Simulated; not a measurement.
Computed with an electronic-structure code on PBE0-D4/def2-TZVP structures; ΔE is electronic, products minus reactants. CBS: MP2 limit from def2 TZ/QZ plus the TZ coupled-cluster correction, frozen cores. Functionals use def2-TZVPP. def2 core potentials past Kr. For In, Se outer-core shells are correlated without core-valence functions, which leaves a few kJ/mol of doubt a bond. Scalar relativity is left out up to krypton. Each species was taken in one conformer, which may not be the lowest.

`CC[O][In]([F])[F]` + `C[SeH]` → `C[Se][In]([F])[F]` + `CCO`  (ligand exchange at the In–O bond)

```json
{"level": "PBE0", "ΔE (eV)": "-1.08"}
{"level": "BHLYP", "ΔE (eV)": "-1.07"}
{"level": "HF/def2-SVP", "ΔE (eV)": "-1.05"}
{"level": "MP2/def2-SVP", "ΔE (eV)": "-0.84"}
```

Problem. What does CCSD(T)/CBS give? (Estimate.)

Solution. The program gave: -0.97 eV. The listed levels differ from it by -0.11, -0.10, -0.08, 0.13 eV.

Problem. What do rigid-rotor, harmonic-oscillator terms from PBE0-D4/def2-TZVP frequencies (298.15 K, 1 bar) make of the CCSD(T)/CBS value? (Estimate.)

Solution. Computed: ΔZPE = +0.10 eV, ΔH = -0.86 eV, ΔS = 8 J/(mol·K), ΔG = -0.88 eV. Modes under 50 cm⁻¹ make the entropy rough.

Largest T1 diagnostic among the species: 0.017.

In def2-TZVPP, CCSD(T) changes the Hartree–Fock value by +0.15 eV (the triples alone add +0.03 eV) and MP2 changes it by +0.11 eV. From PBE to PBE0 (25 % exact exchange), in def2-TZVPP and without D4, ΔE moves by −0.07 eV.

CCSD(T)/CBS has its own doubt, a few kJ/mol and more with outer-core shells, so smaller differences from it don't rank the levels.

Wall times of runs on species here (6 to 11 atoms): PBE0-D4/def2-TZVPP single point (4 runs), 1.5 to 4 s each; CCSD(T)/def2-SVP single point (4 runs), 1.3 to 19 s each; PBE0-D4/def2-TZVP relaxation (4 runs), 9.5 to 72 s each; PBE0-D4/def2-TZVP vibrational analysis (4 runs), 43 s to 3.6 min each; CCSD(T)/def2-TZVPP single point (4 runs), 17 s to 9.4 min each. They ran on 2 to 4 threads of Arm Neoverse V2 (where recorded). Some hosts were shared, so the times are rough. The program was a development build.
